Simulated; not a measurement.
Geometry optimisation, DFT PBE, scalar-relativistic, plane waves, PAW.

The input (input.yaml):

```yaml
crystal:
  lattice:
    - [7.53, 0.0, 0.0]
    - [-3.765, 6.521171, 0.0]
    - [0.0, 0.0, 11.0]
  atoms:
    - { symbol: B, position: [0.0, 0.0, 0.09090909] }
    - { symbol: "N", position: [0.22222222, 0.11111112, 0.09090909] }
    - { symbol: B, position: [1.0e-08, 0.33333335, 0.09090909] }
    - { symbol: "N", position: [0.22222223, 0.44444446, 0.09090909] }
    - { symbol: B, position: [1.0e-08, 0.6666667, 0.09090909] }
    - { symbol: "N", position: [0.22222224, 0.77777781, 0.09090909] }
    - { symbol: B, position: [0.33333333, 0.0, 0.09090909] }
    - { symbol: "N", position: [0.55555556, 0.11111112, 0.09090909] }
    - { symbol: B, position: [0.33333334, 0.33333335, 0.09090909] }
    - { symbol: "N", position: [0.55555557, 0.44444446, 0.09090909] }
    - { symbol: B, position: [0.33333335, 0.6666667, 0.09090909] }
    - { symbol: "N", position: [0.55555557, 0.77777781, 0.09090909] }
    - { symbol: B, position: [0.66666667, 0.0, 0.09090909] }
    - { symbol: "N", position: [0.88888889, 0.11111112, 0.09090909] }
    - { symbol: B, position: [0.66666667, 0.33333335, 0.09090909] }
    - { symbol: "N", position: [0.8888889, 0.44444446, 0.09090909] }
    - { symbol: B, position: [0.66666668, 0.6666667, 0.09090909] }
    - { symbol: "N", position: [0.88888891, 0.77777781, 0.09090909] }
    - { symbol: C, position: [0.85185186, 0.4814815, 0.22090909] }
    - { symbol: O, position: [0.70370372, 0.74074077, 0.22363636] }
basis:
  ecutwfc: 420.0
kpoints:
  mp_grid: { grid: [2, 2, 1] }
hamiltonian:
  xc: pbe
scf:
  occupations: { method: fermi_dirac, width: 0.02 }
  lower_state_search: "off"
relax:
  f_tol: 0.03
  max_steps: 60
  adjacent_minimum: "off"
```

Run as:

```bash
$ dft run input.yaml --threads 1 --pin off --max-ram 3072MiB --backend cpu --events-out ev --progress --plain --runs-dir out
```

Problem. Where does it end, and by what steps?

Solution. It converged. The force dipped under the threshold on the way, but the program's further checks kept it going. Limits of this set-up: slab without dipole correction, no dispersion correction for a molecule that may bind weakly. After 38 steps the energy has fallen by 11.363 eV; O20 moved furthest, 2.68 Å. Parted: N16–C19, B17–O20. Joined: C19–O20.

| step | energy less start (eV) | largest force component (eV/Å) | accepted |
| --- | --- | --- | --- |
| 0 | 0.0000 | 4.063 | yes |
| 2 | -2.3166 | 1.113 | yes |
| 4 | -3.1823 | 1.542 | yes |
| 6 | -5.3007 | 4.015 | yes |
| 8 | -6.3688 | 14.257 | no |
| 10 | -7.8993 | 2.297 | yes |
| 12 | -9.3232 | 5.853 | yes |
| 14 | -10.7185 | 1.568 | yes |
| 16 | -11.1276 | 0.597 | yes |
| 18 | -11.3305 | 0.125 | yes |
| 20 | -11.3571 | 0.039 | yes |
| 22 | -11.3614 | 0.043 | yes |
| 24 | -11.3614 | 0.397 | no |
| 26 | -11.3626 | 0.004 | yes |
| 28 | -11.3626 | 0.067 | yes |
| 30 | -11.3628 | 0.002 | yes |
| 32 | -11.3609 | 0.608 | no |
| 34 | -11.3629 | 0.050 | yes |
| 36 | -11.3630 | 0.031 | yes |
| 38 | -11.3631 | 0.004 | yes |

```xyz
20
Lattice="7.5300 0.0000 0.0000 -3.7650 6.5212 0.0000 0.0000 0.0000 11.0000" Properties=species:S:1:pos:R:3
B -0.040 0.054 0.758
N 1.215 0.778 0.758
B -1.295 2.227 0.758
N -0.040 2.952 0.759
B -2.550 4.401 0.756
N -1.295 5.125 0.757
B 2.470 0.054 0.757
N 3.725 0.778 0.756
B 1.215 2.227 0.759
N 2.470 2.952 0.760
B -0.040 4.401 0.758
N 1.215 5.125 0.757
B 4.980 0.054 0.757
N 6.235 0.778 0.757
B 3.725 2.227 0.758
N 4.980 2.952 0.758
B 2.470 4.401 0.758
N 3.725 5.125 0.758
C 4.148 2.994 4.532
O 3.688 4.014 4.719
```

The run took 3.2 min on 1 thread of Intel(R) Xeon(R) Platinum 8488C (Sapphire Rapids), with other jobs on the host, peak memory 0.72 GiB.
